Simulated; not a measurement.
NiH2(phosphinine)2 (C10H12NiP2), 25 atoms. Hardware: 6 threads of Intel Xeon on a shared host.

The 6-31G sets use Cartesian d functions. Correlated methods freeze 25 core orbitals; core or outer-core shells of Ni are correlated, in sets that lack core-valence functions.

Question: How many basis functions does each of these runs have, and roughly what does it cost? PBE-D4/def2-SVP, charge 0 triplet, relaxation, 27 steps; r2SCAN-D4/def2-TZVP, charge 0 singlet, energy, from earlier orbitals; PBE-D4/def2-SVP, charge 0 singlet, relaxation, 7 steps; r2SCAN-D4/def2-SVP, charge 1 doublet at the geometry of the charge 0 singlet, energy, from earlier orbitals; MP2/def2-SVP, charge 0 triplet, energy, from earlier orbitals; PBE-D4/def2-SVP, charge 0 singlet, energy, from earlier orbitals; PBE0-D4/def2-SVP, charge 1 doublet at the geometry of the charge 0 singlet, energy; PBE0-D4/def2-SVP, charge 0 triplet, energy, from earlier orbitals; MP2/def2-SVP, charge 0 singlet, energy, from earlier orbitals; PBE0-D4/def2-TZVP, charge 0 singlet, energy and forces, from earlier orbitals; HF/6-31G, charge 0 singlet, energy; B3LYP-D4/6-31G, charge 0 singlet, energy.

Answer: Other jobs shared the machine, so times can vary by a factor of up to 3. A dash marks memory too small to be measured apart from the calling script's.

| run | functions | fitting or Cholesky vectors | wall time | peak host memory (GiB) |
| --- | --- | --- | --- | --- |
| HF/6-31G, charge 0 singlet, energy | 169 | 2208 | 4 s | – |
| PBE-D4/def2-SVP, charge 0 singlet, energy, from earlier orbitals | 267 | 3082 | 4 s | – |
| B3LYP-D4/6-31G, charge 0 singlet, energy | 169 | 2208 | 4.6 s | – |
| r2SCAN-D4/def2-TZVP, charge 0 singlet, energy, from earlier orbitals | 501 | 3315 | 14 s | 1.6 |
| r2SCAN-D4/def2-SVP, charge 1 doublet at the geometry of the charge 0 singlet, energy, from earlier orbitals | 267 | 3082 | 20 s | – |
| PBE0-D4/def2-SVP, charge 0 triplet, energy, from earlier orbitals | 267 | 2737 | 21 s | 1.6 |
| PBE-D4/def2-SVP, charge 0 singlet, relaxation, 7 steps | 267 | 3082 | 27 s | – |
| MP2/def2-SVP, charge 0 singlet, energy, from earlier orbitals | 267 | 2737 | 29 s | 1.6 |
| MP2/def2-SVP, charge 0 triplet, energy, from earlier orbitals | 267 | 2737 | 29 s | 1.6 |
| PBE0-D4/def2-SVP, charge 1 doublet at the geometry of the charge 0 singlet, energy | 267 | 2737 | 34 s | 1.7 |
| PBE0-D4/def2-TZVP, charge 0 singlet, energy and forces, from earlier orbitals | 501 | 3430 | 41 s | 3.4 |
| PBE-D4/def2-SVP, charge 0 triplet, relaxation, 27 steps | 267 | 3082 | 2.6 min | – |
